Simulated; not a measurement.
Rf IV, 101 electrons, occupied as [Rn] 5f14 6f1 (not the ground configuration). Method: Dirac Kohn-Sham, PBE, spin-unpolarised, spherical densities, finite nucleus; open shells fill j = l - 1/2 first; Fermi nuclear charge, rms radius 5.95 fm (estimated from 0.836 A^(1/3) + 0.57 fm); computed with a radial shooting solver on a logarithmic mesh with Libxc functionals.

Normalised radial functions P(r) = r R(r) (large component), r in bohr:

r	5d5/2	6s1/2
0.000927	0.0000	0.1015
0.00151	0.0001	0.1285
0.00246	0.0004	0.1528
0.004008	0.0014	0.1616
0.006529	0.0055	0.1322
0.01072	0.0200	0.0351
0.01747	0.0656	-0.1234
0.02845	0.1865	-0.2345
0.04635	0.4147	-0.0784
0.07551	0.5828	0.2851
0.123	0.1686	0.1116
0.202	-0.7293	-0.4492
0.3291	-0.2643	0.2805
0.5361	1.2432	0.3844
0.8733	1.0557	-0.9868
1.423	0.2306	-0.8345
2.336	0.0109	-0.1471
3.806	0.0001	-0.0045
6.2	0.0000	0.0000
10.1	0.0000	0.0000

5d5/2: eigenvalue -192.85 eV, 2 radial nodes at r = 0.135, 0.357 bohr, <r> = 0.701 bohr, 90 % of the charge inside 1.02 bohr. 6s1/2: eigenvalue -108.25 eV, 5 radial nodes at r = 0.0121, 0.0516, 0.134, 0.291, 0.615 bohr, <r> = 1.14 bohr, 90 % of the charge inside 1.62 bohr.

Run time: the calculation behind this took 0.2 s of wall time on one thread (processor not recorded).
